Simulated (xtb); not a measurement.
Here is a job for xtb.
```
$ xtb mol.xyz --gfn 2 --chrg -1 --uhf 1 --gbsa toluene --json

# file mol.xyz
8

F      1.10220000    -1.19930000     0.67480000
C      0.77990000    -0.12100000    -0.05470000
F      1.41890000     0.93700000     0.46610000
C     -0.74820000     0.11140000     0.00470000
F     -1.19280000     0.29790000     1.23880000
F     -1.07750000     1.18140000    -0.72060000
F     -1.39140000    -0.93590000    -0.51370000
H      1.10880000    -0.27150000    -1.09550000
```

**Question.** What does this run give for the partial charges in atom order, total energy?

**Answer.** 
| Item | Result |
|---|---|
| partial charges in atom order | F1 -0.34, C2 0.21, F3 -0.34, C4 0.40, F5 -0.26, F6 -0.33, F7 -0.33, H8 -0.01 |
| total energy | -28.4276 Eh |

The geometry is not relaxed for the anion (gradient norm 0.73 Eh/bohr). The extra electron sits in an orbital at +2.1 eV, so it is not bound here: the small basis holds it on the molecule, and the charges show that forced state, not a stable anion.
